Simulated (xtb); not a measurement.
Someone meant to run GFN2-xTB with ALPB(water) (xtb) on Pt, triplet (GFN-xTB shapes and energies of metal compounds can be far from the true ones).

Here is a job for xtb.
```
$ xtb mol.xyz --gfn 2 --chrg 1 --uhf 2 --alpb water --json

# file mol.xyz
1

Pt     0.00000000     0.00000000     0.00000000
```

The log (banner, timings and long lists left out):

```
   ID    Z sym.   atoms
    1   78 Pt     1

           -------------------------------------------------
          |                Calculation Setup                |
           -------------------------------------------------

           -------------------------------------------------
          |                 G F N 2 - x T B                 |
           -------------------------------------------------

      * Solvation model:               ALPB
        Solvent                        water
        Parameter file                 internal GFN2-xTB/ALPB
        Dielectric constant                8.0200E+01
        Reference state                gsolv [1 M gas/solution]
        Free energy shift                  1.0808E-03 Eh       6.7819E-01 kcal/mol
        Temperature                        2.9815E+02 K
        Density                            1.0000E+00 kg/L
        Solvent mass                       1.8000E+01 g/mol
        Interaction kernel             P16
        Born radius scaling (c1)           1.4744E+00
        Born radii integrator          GBOBC
        Born offset                        0.0000E+00 a0       0.0000E+00 AA
        H-bond correction              true
        Ion screening                  false
        Surface tension                    1.0000E-05 Eh       1.5569E+01 dyn/cm
        Grid points                               230 per atom

          ...................................................
          :                      SETUP                      :
          :.................................................:
          :  # basis functions                  10          :
          :  # atomic orbitals                   9          :
          :  # shells                            3          :
          :  # electrons                         9          :
          :  max. iterations                   250          :
          :  Hamiltonian                  GFN2-xTB          :
          :  restarted?                      false          :
          :  GBSA solvation                   true          :
          :  PC potential                    false          :
          :  electronic temp.          300.0000000     K    :
          :  accuracy                    1.0000000          :
          :  -> integral cutoff          0.2500000E+02      :
          :  -> integral neglect         0.1000000E-07      :
          :  -> SCF convergence          0.1000000E-05 Eh   :
[...]
         :: total energy              -3.991484633767 Eh    ::
[...]

         #    Occupation            Energy/Eh            Energy/eV
      -------------------------------------------------------------
         1        1.7977           -0.4927024             -13.4071
         2        1.7977           -0.4927024             -13.4071
         3        1.7977           -0.4927024             -13.4071
         4        1.7977           -0.4927024             -13.4071
         5        1.7977           -0.4927024             -13.4071 (HOMO)
         6        0.0117           -0.4827188             -13.1354 (LUMO)
         7                         -0.1016751              -2.7667
         8                         -0.1016751              -2.7667
         9                         -0.1016751              -2.7667
      -------------------------------------------------------------
                  HL-Gap            0.0099835 Eh            0.2717 eV
             Fermi-level           -0.4891636 Eh          -13.3108 eV

     #   Z          covCN         q      C6AA      α(0)
     1  78 Pt       0.000     1.000   295.648    35.558

 Mol. C6AA /au·bohr⁶  :        295.648192
 Mol. C8AA /au·bohr⁸  :      30744.066798
 Mol. α(0) /au        :         35.558247

Wiberg/Mayer (AO) data.
largest (>0.10) Wiberg bond orders for each atom

 ---------------------------------------------------------------------------
     #   Z sym  total        # sym  WBO       # sym  WBO       # sym  WBO
 ---------------------------------------------------------------------------
     1  78 Pt   0.000
 ---------------------------------------------------------------------------

molecular dipole:
                 x           y           z       tot (Debye)
 q only:        0.000       0.000       0.000
   full:        0.000       0.000       0.000       0.000
molecular quadrupole (traceless):
                xx          xy          yy          xz          yz          zz
 q only:        0.000       0.000       0.000       0.000       0.000       0.000
  q+dip:        0.000       0.000       0.000       0.000       0.000       0.000
   full:       -0.000       0.000      -0.000      -0.000      -0.000       0.000

           -------------------------------------------------
          | TOTAL ENERGY               -3.991484633767 Eh   |
          | GRADIENT NORM               0.000000000000 Eh/α |
          | HOMO-LUMO GAP               0.271666189131 eV   |
           -------------------------------------------------

normal termination of xtb
```

Problem. Diagnose this run.

Solution. The charge was typed as 1. The run ends without an error, but with the wrong result: -3.99148 Eh against -4.36490 Eh for the correct input (234.3 kcal/mol). Signs: q = 1.000 on Pt, and 9 electrons, an odd count that cannot form a triplet; the occupations are those of a d⁹ doublet, despite --uhf 2. The printed gap is 0.27 eV (5d to 6s) in place of 5.89 eV (6s to 6p in the neutral triplet). Mend: --chrg 0.
```diff
-$ xtb mol.xyz --gfn 2 --chrg 1 --uhf 2 --alpb water --json
+$ xtb mol.xyz --gfn 2 --chrg 0 --uhf 2 --alpb water --json
```
